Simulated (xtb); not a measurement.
C2H5O, charge -1, singlet, from a rough starting geometry.

Input for xtb:
```
$ xtb mol.xyz --gfn 2 --chrg -1 --opt vtight --json

# file mol.xyz
8

C     -0.02713483     1.37544809     0.12344605
O      0.02426199     0.25920532     0.94293266
C     -0.05583317    -0.95246506     0.14311830
H      0.87161441     1.46290038    -0.52484547
H     -0.90598491     1.44968713    -0.49953445
H      0.04902659    -1.80575624     0.84979220
H     -0.80330157    -0.93522761    -0.52247903
H      0.86208120    -0.97273954    -0.52898076
```

Q: Predict the HOMO-LUMO gap from xtb with GFN2-xTB.

A: 8.54 eV

Q: Give the total energy at the end of the optimisation at the level GFN2-xTB.

A: -10.9704 Eh
